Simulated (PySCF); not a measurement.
Single conformer, gas phase, averaged over atoms made equivalent by symmetry, fast rotation or ring inversion, relativity neglected. GFN2-xTB structure; shieldings: GIAO PBE0/pcSseg-1; PySCF 2.14.

Shifts are taken against calculated references (same method and geometry level): 1H and 13C vs TMS. Shifts are as computed. Against solution values, carbons near 30 ppm lie about +3 ppm off and those near 130 ppm about +5 ppm; carbons on Cl a further +6 ppm. Of 1211 compounds with measured shifts, 218 miss one by over three times the rms of a fit or turn the order of signals round; such compounds aren't used in these exercises. Carbons bonded to Cl come out too deshielded.

**Question.** Order these molecules by the shift of their most deshielded carbon-bound hydrogen, lowest δ first.
A. CC(=O)c1ccccc1F
B. C#CC#CC
C. Fc1cpccp1
D. C=CC(=O)C1=CC(=O)[SiH2]C1
E. C=CCOC(=C)Cl

**Answer.** B (2.13 ppm, hydrogen on a propargylic methyl carbon), E (6.34 ppm, hydrogen on an alkene CH), D (7.23 ppm, hydrogen on a β carbon of a C=C–C=O unit), A (8.68 ppm, hydrogen on an aromatic CH), C (9.79 ppm, hydrogen on an aromatic CH).

**Question.** Order these molecules by the shift of their most deshielded carbon, lowest δ first.
A. C=C[C@@H]1[C@H]2CO[C@@H]1C2
B. C#CC#CC
C. C=CC(=O)C1=CC(=O)[SiH2]C1
D. Fc1cpccp1
E. CC(=O)c1ccccc1F

**Answer.** B (78.1 ppm, alkyne carbon), A (145.1 ppm, alkene CH), E (197.6 ppm, ketone carbonyl carbon), D (209.0 ppm, aromatic carbon bearing fluorine), C (241.2 ppm, carbonyl carbon).

**Question.** How many 13C and 1H signals does each give (equivalence by symmetry and fast rotation, but not about amide C–N or C=N bonds)? `C=C[C@@H]1[C@H]2CO[C@@H]1C2`, `C=CCOC(=C)Cl`, `C=CC(=O)C1=CC(=O)[SiH2]C1`, `C#CC#CC`, `CC(=O)c1ccccc1F`, `Fc1cpccp1`

**Answer.** C=C[C@@H]1[C@H]2CO[C@@H]1C2: 7 C, 10 H; C=CCOC(=C)Cl: 5 C, 6 H; C=CC(=O)C1=CC(=O)[SiH2]C1: 7 C, 6 H; C#CC#CC: 5 C, 2 H; CC(=O)c1ccccc1F: 8 C, 5 H; Fc1cpccp1: 4 C, 3 H.

Timing: 6 timed runs behind this (PBE0/pcSseg-1 NMR shielding; inputs of 9 to 18 atoms) took 4.2 to 87 s of wall time each (median 54 s), on one thread of Intel Xeon at 2.5 GHz or Intel Xeon at 2.7 GHz (where recorded). Some hosts were shared with other jobs, which can slow a run.
